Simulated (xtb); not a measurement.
xtb input (GFN2-xTB):

```bash
xtb mol.xyz --gfn 2 --ohess tight --chrg 0 --uhf 1
```
mol.xyz:
```
17

C      2.37189118    -0.05849796    -0.54650175
C      0.91895439     0.24239893    -0.67557399
C      0.11144540    -0.26923527     0.56213294
C     -1.35187122     0.01107354     0.44842881
C     -1.94839357     0.91152450     1.29687275
C     -2.15705113    -0.69834195    -0.57278960
H      2.76523255     0.37652634     0.37259756
H      2.87848715     0.30777955    -1.43145661
H      2.53888030    -1.09787324    -0.54252789
H      0.54460260    -0.15957040    -1.62861745
H      0.77945774     1.35229335    -0.76897605
H      0.24579287    -1.41955972     0.59912274
H      0.55192044     0.07071948     1.48622289
H     -2.97556068     1.17332857     1.26767229
H     -1.29008887     1.45000650     2.05460492
H     -2.07215279    -1.82106938    -0.37943410
H     -1.90132804    -0.45194181    -1.58694971
```

Output:

```
           -------------------------------------------------
          |                Calculation Setup                |
           -------------------------------------------------

           -------------------------------------------------
          |                 G F N 2 - x T B                 |
           -------------------------------------------------

        Reference                      10.1021/acs.jctc.8b01176
      * Hamiltonian:
        H0-scaling (s, p, d)           1.850000    2.230000    2.230000
        zeta-weighting                 0.500000
      * Dispersion:
        s8                             2.700000
        a1                             0.520000
        a2                             5.000000
        s9                             5.000000
      * Repulsion:
        kExp                           1.500000    1.000000
        rExp                           1.000000
      * Coulomb:
        alpha                          2.000000
        third order                    shell-resolved
        anisotropic                    true
        a3                             3.000000
        a5                             4.000000
        cn-shift                       1.200000
        cn-exp                         4.000000
        max-rad                        5.000000

          ...................................................
          :                      SETUP                      :
          :.................................................:
          :  # basis functions                  35          :
          :  # atomic orbitals                  35          :
          :  # shells                           23          :
          :  # electrons                        35          :
          :  max. iterations                   250          :
          :  Hamiltonian                  GFN2-xTB          :
          :  restarted?                      false          :
          :  GBSA solvation                  false          :
          :  PC potential                    false          :
          :  electronic temp.          300.0000000     K    :
          :  accuracy                    1.0000000          :
          :  -> integral cutoff          0.2500000E+02      :
          :  -> integral neglect         0.1000000E-07      :
          :  -> SCF convergence          0.1000000E-05 Eh   :
          :  -> wf. convergence          0.1000000E-03 e    :
          :  Broyden damping             0.4000000          :
          :  net charge                          0          :
          :  unpaired electrons                  1          :
          ...................................................

 iter      E             dE          RMSdq      gap      omega  full diag
   1    -18.5534733 -0.185535E+02  0.346E+00    3.46       0.0  T
   2    -18.5864765 -0.330033E-01  0.216E+00    3.45       1.0  T
   3    -18.5758325  0.106441E-01  0.140E+00    3.34       1.0  T
   4    -18.5925539 -0.167214E-01  0.550E-01    3.48       1.0  T
   5    -18.5949530 -0.239915E-02  0.768E-02    3.40       1.0  T
   6    -18.5949641 -0.110710E-04  0.440E-02    3.42       1.0  T
[...]
Molecule has no symmetry elements
It seems to be the C1 point group

           -------------------------------------------------
          |               Frequency Printout                |
           -------------------------------------------------
 projected vibrational frequencies (cm⁻¹)
eigval :       -0.00    -0.00    -0.00     0.00     0.00     0.00
eigval :       47.28    84.13   179.19   230.07   322.46   404.68
eigval :      445.65   513.79   516.81   583.84   756.02   765.44
eigval :      784.35   892.11   898.37   947.66   964.34  1029.01
eigval :     1088.65  1091.80  1117.90  1225.71  1272.76  1277.52
eigval :     1347.84  1367.87  1374.16  1415.57  1470.33  1487.11
eigval :     1491.84  1499.02  1504.17  1506.72  2965.03  2980.09
eigval :     2981.63  2989.69  3029.49  3032.54  3038.10  3114.69
eigval :     3118.87  3147.63  3154.52
 reduced masses (amu)
   1: 10.06   2:  9.87   3: 10.44   4:  9.79   5:  8.96   6:  9.68   7:  7.76   8:  7.05
   9:  8.81  10:  2.02  11:  8.66  12:  7.44  13:  7.51  14:  1.11  15:  2.36  16:  9.06
  17:  4.44  18:  3.83  19:  1.96  20:  2.81  21:  7.73  22:  3.47  23:  7.20  24:  5.89
  25:  4.10  26:  8.78  27:  7.54  28:  4.57  29:  2.13  30:  3.56  31:  4.72  32:  6.08
  33:  3.89  34:  3.16  35:  9.12  36:  6.74  37:  2.57  38:  2.13  39:  1.54  40:  1.66
  41:  1.94  42:  1.90  43:  1.57  44:  1.52  45:  1.96  46:  1.87  47:  1.32  48:  1.45
  49:  1.48  50:  2.12  51:  2.10
 IR intensities (km·mol⁻¹)
   1:  0.00   2:  0.01   3:  0.01   4:  0.00   5:  0.01   6:  0.01   7:  0.05   8:  0.01
   9:  0.14  10:  0.02  11:  0.20  12:  0.08  13:  0.43  14:  0.08  15:  1.73  16:  0.67
  17: 52.95  18:  0.45  19:  6.61  20:  1.18  21:  3.17  22:  0.06  23:  1.75  24:  1.28
  25:  0.06  26:  0.33  27:  4.95  28:  0.49  29:  0.01  30:  0.35  31:  0.80  32: 12.11
  33:  1.01  34:  1.03  35:  0.09  36:  5.53  37:  0.71  38:  0.99  39:  3.80  40:  1.37
  41:  7.98  42: 50.26  43: 16.53  44: 58.86  45: 68.61  46: 56.01  47: 33.01  48: 11.80
  49: 17.01  50: 13.11  51: 57.47
 Raman intensities (Ä⁴*amu⁻¹)
   1:  0.00   2:  0.00   3:  0.00   4:  0.00   5:  0.00   6:  0.00   7:  0.00   8:  0.00
   9:  0.00  10:  0.00  11:  0.00  12:  0.00  13:  0.00  14:  0.00  15:  0.00  16:  0.00
  17:  0.00  18:  0.00  19:  0.00  20:  0.00  21:  0.00  22:  0.00  23:  0.00  24:  0.00
  25:  0.00  26:  0.00  27:  0.00  28:  0.00  29:  0.00  30:  0.00  31:  0.00  32:  0.00
  33:  0.00  34:  0.00  35:  0.00  36:  0.00  37:  0.00  38:  0.00  39:  0.00  40:  0.00
  41:  0.00  42:  0.00  43:  0.00  44:  0.00  45:  0.00  46:  0.00  47:  0.00  48:  0.00
  49:  0.00  50:  0.00  51:  0.00
 output can be read by thermo (or use thermo option).
 writing <g98.out> molden fake output.
 recommended (thermochemical) frequency scaling factor: 1.0
           -------------------------------------------------
          |             Thermodynamic Functions             |
           -------------------------------------------------

c1  symmetry found (for desy threshold:  0.10E+00) used in thermo

          ...................................................
          :                      SETUP                      :
          :.................................................:
          :  # frequencies                          45      :
          :  # imaginary freq.                       0      :
          :  linear?                             false      :
          :  only rotor calc.                    false      :
          :  symmetry                               c1      :
          :  rotational number                       1      :
          :  scaling factor                  1.0000000      :
          :  rotor cutoff                   50.0000000 cm⁻¹ :
          :  imag. cutoff                  -20.0000000 cm⁻¹ :
          :.................................................:

    mode    ω/cm⁻¹     T·S(HO)/kcal·mol⁻¹    T·S(FR)/kcal·mol⁻¹   T·S(vib)
   ------------------------------------------------------------------------
       1     47.28    -1.46932 ( 44.42%)    -1.07264 ( 55.58%)    -1.24886
       2     84.13    -1.13064 ( 88.91%)    -0.90213 ( 11.09%)    -1.10529
Note: The following floating-point exceptions are signalling: IEEE_UNDERFLOW_FLAG IEEE_DENORMAL
normal termination of xtb
       3    179.19    -0.69672 ( 99.40%)    -0.67829 (  0.60%)    -0.69661
       4    230.07    -0.56004 ( 99.78%)    -0.60427 (  0.22%)    -0.56014
   ------------------------------------------------------------------------

   temp. (K)  partition function   enthalpy   heat capacity  entropy
                                   cal/mol     cal/K/mol   cal/K/mol   J/K/mol
 298.15  VIB   93.9                 3105.068     21.502     18.618
         ROT  0.179E+06              888.752      2.981     27.014
         INT  0.168E+08             3993.821     24.483     45.632
         TR   0.734E+27             1481.254      4.968     39.150
         TOT                        5475.0746    29.4512    84.7820   354.7279

       T/K    H(0)-H(T)+PV         H(T)/Eh          T*S/Eh         G(T)/Eh
   ------------------------------------------------------------------------
    298.15    0.872509E-02    0.157846E+00    0.402827E-01    0.117563E+00
   ------------------------------------------------------------------------

         :::::::::::::::::::::::::::::::::::::::::::::::::::::
         ::                  THERMODYNAMIC                  ::
         :::::::::::::::::::::::::::::::::::::::::::::::::::::
         :: total free energy         -18.250594621780 Eh   ::
         ::.................................................::
         :: total energy              -18.368157740366 Eh   ::
         :: zero point energy           0.149120698382 Eh   ::
         :: G(RRHO) w/o ZPVE           -0.031557579797 Eh   ::
         :: G(RRHO) contrib.            0.117563118586 Eh   ::
         :::::::::::::::::::::::::::::::::::::::::::::::::::::

optimized geometry written to: xtbopt.xyz

           -------------------------------------------------
          | TOTAL ENERGY              -18.368157740366 Eh   |
          | TOTAL ENTHALPY            -18.210311955198 Eh   |
          | TOTAL FREE ENERGY         -18.250594621780 Eh   |
          | GRADIENT NORM               0.000333975788 Eh/α |
          | HOMO-LUMO GAP               4.208204186222 eV   |
           -------------------------------------------------

------------------------------------------------------------------------
------------------------------------------------------------------------
 total:
 SCF:
 ANC optimizer:
 analytical hessian:
```
